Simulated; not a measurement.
A set of 12 reactions (group exchange), with CCSD(T)/CBS values in kJ/mol:

```json
{"reaction": "`C[Se][SiH2]Cl` + CH₄ → `C[SiH2][Se]C` + HCl", "ΔE": "103.3"}
{"reaction": "`N=C(F)[SiH](F)[SiH3]` + `O=COC=S` → `F[SiH]([SiH3])OC=S` + `N=C(F)C=O`", "ΔE": "-75.8"}
{"reaction": "`[CH3][Sn][OH]` + `C=C(N)OC` → `[CH3][Sn][NH2]` + `C=C(O)OC`", "ΔE": "29.3"}
{"reaction": "`[CH3][Sb]([CH3])[SiH3]` + `[AlH3]` → `[AlH2][SiH3]` + `[CH3][SbH][CH3]`", "ΔE": "28.8"}
{"reaction": "`[OH][AlH][NH][SiH3]` + `FC(F)(F)[SiH2]Cl` → `[SiH3][NH][AlH][SiH2]Cl` + `OC(F)(F)F`", "ΔE": "125.4"}
{"reaction": "`C#C[Se][SiH3]` + `O[SiH3]` → `O[SiH2][Se][SiH3]` + `C#C`", "ΔE": "-117.8"}
{"reaction": "`[CH3][AlH][C](=N)[SeH]` + `CF` → `[CH3][AlH][CH2]F` + `N=C[SeH]`", "ΔE": "41.1"}
{"reaction": "`C=C[SiH2]N[SiH2]O` + SiH₄ → `O[SiH2]N[SiH2][SiH3]` + `C=C`", "ΔE": "7.2"}
{"reaction": "`CC1O[SiH2]1` + `FC1OC1(F)F` → `C[C@H]1O[Si@H]1F` + `F[C@@H]1O[C@H]1F`", "ΔE": "-205.5"}
{"reaction": "`[CH3][Ge]([CH3])([F])[F]` + `Cl[CH2][SnH3]` → `C[CH](Cl)[SnH3]` + `[CH3][GeH]([F])[F]`", "ΔE": "42.9"}
{"reaction": "`BB(C)[SiH2]F` + `C=S` → `BBC` + `F[SiH2]C=S`", "ΔE": "-12.4"}
{"reaction": "`F[SiH2][SbH2]` + `NCCS` → `NCC[SiH2]F` + `[SH][SbH2]`", "ΔE": "-61.5"}
```

Program: an electronic-structure code. Geometries: PBE0-D4/def2-TZVP. ΔE: electronic, gas phase. CCSD(T)/CBS is the MP2 limit (def2-TZVPP, def2-QZVPP) plus CCSD(T) − MP2 in def2-TZVPP, frozen cores. This one scheme is used for every species. Functionals use def2-TZVPP. B3LYP here is the variant with VWN-RPA as its local correlation; programs differ in this. def2 core potentials past Kr. For Ge, Sb, Se, Sn outer-core shells are correlated without core-valence functions, which leaves a few kJ/mol of doubt a bond. Scalar relativity is left out up to krypton. Each species was taken in one conformer, which may not be the lowest.

Q: Give the mean, mean absolute and largest difference (level minus CCSD(T)/CBS, kJ/mol) for: PBE-D4, PBE0-D4, B3LYP-D4, ωB97X-V, B2PLYP, PBE, PBE0, B3LYP, HF/def2-TZVPP, MP2/def2-TZVPP, SCS-MP2/def2-TZVPP, CCSD/def2-TZVPP, HF/CBS(def2), CCSD/CBS(def2). (An estimate is asked.)

A: The calculation gave: 
| level | mean | mean absolute | largest |
| --- | --- | --- | --- |
| PBE-D4 | 1.6 | 9.3 | 21.2 |
| PBE0-D4 | -0.3 | 7.7 | -25.2 |
| B3LYP-D4 | 1.7 | 2.9 | 9.2 |
| ωB97X-V | 0.4 | 4.8 | 13.1 |
| B2PLYP | 1.4 | 3.3 | 11.5 |
| PBE | 1.1 | 10.0 | 21.1 |
| PBE0 | -0.7 | 8.5 | -22.7 |
| B3LYP | 1.0 | 5.3 | 14.3 |
| HF/def2-TZVPP | -2.5 | 7.3 | -11.0 |
| MP2/def2-TZVPP | 2.1 | 3.6 | 9.3 |
| SCS-MP2/def2-TZVPP | 1.6 | 3.6 | 13.9 |
| CCSD/def2-TZVPP | -0.9 | 3.7 | 8.2 |
| HF/CBS(def2) | -2.7 | 7.1 | -11.3 |
| CCSD/CBS(def2) | -0.9 | 1.4 | -3.9 |

The largest T1 diagnostic in the set is 0.018, for `O=COC=S` (customary mark 0.02).

CCSD(T)/CBS is a level of theory with its own doubt, and the functionals carry their triple-zeta basis error, so these figures describe this set and don't rank the functionals.

Wall times of runs on species here (2 to 15 atoms): PBE-D4/def2-TZVPP single point (48 runs), 0.25 to 8 s each on 2 to 4 threads, plus one NVIDIA H100 GPU for 2 of the runs; B3LYP-D4/def2-TZVPP single point (48 runs), 0.25 to 11 s each on 2 to 4 threads, plus one NVIDIA H100 GPU for 2 of the runs; wB97X-V/def2-TZVPP single point (48 runs), 0.6 to 18 s each on 2 to 4 threads, plus one NVIDIA H100 GPU for 2 of the runs; MP2/def2-QZVPP single point (38 runs), 4.3 to 54 s each on 2 to 4 threads, plus one NVIDIA H100 GPU for 2 of the runs; PBE0-D4/def2-TZVP relaxation (47 runs), 0.65 s to 4.7 min each on 2 to 4 threads, plus one NVIDIA H100 GPU for 2 of the runs; PBE0-D4/def2-TZVP vibrational analysis (40 runs), 1.5 s to 6.4 min each on 2 to 4 threads. They ran on various AMD EPYC, Arm Neoverse and Intel Xeon processors (where recorded). Some hosts and some GPUs were shared, so the times are rough. The program was a development build.
